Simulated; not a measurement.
Values are calculated unless marked as measured or tabulated.
Task: These are the eigenvalues of the occupied orbitals of an atom or ion with whole-number occupations (hartree). Code: a radial shooting solver on a logarithmic mesh with Libxc functionals. Model: Dirac Kohn-Sham, BLYP, spin-unpolarised, spherical densities, finite nucleus; Fermi nuclear charge, rms radius of each element as measured or else 0.836 A^(1/3) + 0.57 fm.

orbital  eigenvalue
1s1/2     -5485.036
2s1/2     -1262.362
2p1/2     -1233.087
2p3/2     -1015.517
3s1/2     -488.2628
3p1/2     -476.6251
3p3/2     -419.1666
3d3/2     -403.7492

Which element is it, and in what charge state? The configuration may be excited. Open shells, if any, fill j = l - 1/2 first.

Result: Z = 100, fermium, charge +80: Fm80+ in [Ar] 3d2. The list shows which subshells hold electrons but not how many an open one holds; the 1s level, -5485 hartree, gives Z - s = 104.7 by -(Z - s)^2/2, which with screening and relativity narrows Z to a few neighbours, and the depths of the outer levels then fix element, charge and occupations together.

Timing: the run behind this took 0.06 s of wall time on one thread (processor not recorded).
